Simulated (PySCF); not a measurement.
Compound: C9H5N.
Atom-mapped SMILES: `[CH:1]#[C:2][c:3]1[cH:4][cH:5][cH:6][c:7]([C:8]#[N:9])[cH:10]1` (hydrogens: H11 on C1; H12 on C4; H13 on C5; H14 on C6; H15 on C10)

The geometry is computed with GFN2-xTB (gas phase).

(1) What internal coordinates does the optimisation give?

Results:

(1) 
```
   bond  length (Å)
  C1≡C2       1.200
  C2–C3       1.416
  C3–C4       1.396
  C4–C5       1.383
  C5–C6       1.383
  C6–C7       1.396
  C7–C8       1.415
  C8≡N9       1.146
 C7–C10       1.392
 C3–C10       1.392
 C1–H11       1.049
 C4–H12       1.080
 C5–H13       1.080
 C6–H14       1.080
C10–H15       1.080
```

A selection of angles:
```
    angle  degrees
 C1–C2–C3    179.9
 C2–C3–C4    120.3
C2–C3–C10    120.0
C4–C3–C10    119.8
 C3–C4–C5    120.2
 C4–C5–C6    120.4
 C5–C6–C7    119.5
 C6–C7–C8    119.9
C6–C7–C10    120.5
C8–C7–C10    119.6
 C7–C8–N9    179.9
C3–C10–C7    119.5
```

The 6-membered ring C3–C4–C5–C6–C7–C10 has internal angles of 119.5° to 120.5°; it is planar, 0.00 Å rms from its mean plane, widest ring torsion 0°. The 9 C–C bonds span 1.200 Å (C1≡C2, drawn triple) to 1.416 Å (C2–C3, drawn single), a spread of 0.216 Å. The 10 heavy atoms lie in one plane (0.001 Å rms).

Point group: Cs (every atom within 0.08 Å of its image). Whether it is a minimum is left open (no frequencies).

The TDDFT PBE0/def2-SVPD run behind this (15 atoms in its input) took 2.1 min of wall time on one thread of Intel Xeon at 2.5 GHz, with a peak memory of 0.96 GiB. The host was shared with other jobs.
